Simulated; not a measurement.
Reactions of CH$_{7}$ISi$_{2}$ (`[SiH3]C[SiH2]I`).

Gas-phase electronic energies from the program, PBE0-D4/def2-TZVP geometries. CBS: MP2 limit from def2 TZ/QZ plus the TZ coupled-cluster correction, frozen cores. This one scheme is used for every species. def2 core potentials past Kr. For I outer-core shells are correlated without core-valence functions, which leaves a few kJ/mol of doubt a bond. One conformer a species, not always the lowest.

```tsv
reaction	CCSD(T)/CBS(def2) (eV)
`[SiH3]C[SiH2]I` + `O[SiH2]S` → `O[SiH2]SC[SiH3]` + `[SiH3]I`	?
`[SiH3]C[SiH2]I` + H–F → `F[SiH2]I` + `C[SiH3]`	-1.21
`[SiH3]C[SiH2]I` + `OC(O)=S` → `OC(=S)OC[SiH3]` + `[SiH3]I`	1.22
`[SiH3]C[SiH2]I` + CH₃SH → `CS[SiH2]I` + `C[SiH3]`	-0.57
`[SiH3]C[SiH2]I` + `C=C` → `C=C[SiH2]I` + `C[SiH3]`	0.05
```

Question: Fill in the missing values. (Best estimate.)

Answer: Computed: `[SiH3]C[SiH2]I` + `O[SiH2]S` → `O[SiH2]SC[SiH3]` + `[SiH3]I`: +0.80 eV.

Largest T1 diagnostic: 0.016, for `OC(O)=S`.

Wall times of runs on species here: PBE0-D4/def2-TZVP vibrational analysis (10 runs), 1.2 s to 2.2 min each. They ran on 2 to 4 threads of various AMD EPYC, Arm Neoverse and Intel Xeon processors (where recorded). Some shared hosts; development build.
